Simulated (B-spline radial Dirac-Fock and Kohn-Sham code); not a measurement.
## No: eigenvalues, ΔSCF and the reference

System: the free nobelium atom, configuration 1s2 2s2 2p6 3s2 3p6 3d10 4s2 4p6 4d10 4f14 5s2 5p6 5d10 5f13 6s2 6p6 7s2 7p1 (an excited configuration).

The density-functional columns are spherical, spin-unpolarised Dirac-Kohn-Sham results without Breit or QED terms: −ε is minus the orbital energy of the initial state and ΔSCF the difference of two total energies. The reference in the last column comes from multi-electron Dirac-Fock with separately optimised hole states, Breit and Lamb-shift corrections added in first order. All numbers are from a radial finite-basis atomic code, in eV; a selection of levels is shown. The Kohn-Sham columns are given as differences from the reference. For the 1s level of heavy atoms much of the gap between ΔSCF and the reference is the Breit and QED part, -1065.5 eV here; for other levels the error of the functional can be larger.

| level | LDA −ε − DF | LDA ΔSCF − DF | Dirac-Fock |
| --- | --- | --- | --- |
| 1s | +156.4 | +1076.9 | 149213.4 |
| 2s | -179.6 | -1.5 | 29244.8 |
| 2p1/2 | -82.1 | +157.1 | 28269.9 |
| 2p3/2 | -155.6 | +14.4 | 21864.3 |
| 3s | -126.3 | -74.6 | 7698.4 |
| 3p1/2 | -95.6 | -38.5 | 7252.9 |
| 3p3/2 | -101.3 | -55.4 | 5726.1 |
| 3d3/2 | -75.1 | -18.5 | 5044.7 |
| 3d5/2 | -79.5 | -26.4 | 4759.1 |
| 4s | -75.6 | -54.5 | 2117.4 |
| 4p1/2 | -62.9 | -41.5 | 1909.3 |
| 4p3/2 | -61.3 | -42.9 | 1487.8 |
| 4d3/2 | -45.3 | -26.4 | 1162.9 |
| 4d5/2 | -45.0 | -26.9 | 1088.9 |
| 5s | -29.7 | -19.7 | 508.0 |
| 5p1/2 | -23.6 | -13.8 | 419.7 |
| 5p3/2 | -26.1 | -17.3 | 310.8 |
| 5d3/2 | -16.1 | -7.8 | 180.4 |
| 5d5/2 | -16.2 | -8.1 | 164.1 |
| 5f | -4.0 | +2.7 | 17.54 |
| 6s | -9.5 | -3.3 | 80.26 |
| 6p1/2 | -5.2 | +0.7 | 50.91 |
| 6p3/2 | -4.4 | +0.8 | 32.58 |
| 7s | -1.2 | +1.7 | 7.86 |
| 7p | -1.6 | +0.4 | 3.73 |

Values without a named source are computed, but for edge energies of neutral atoms, which are taken from tables.
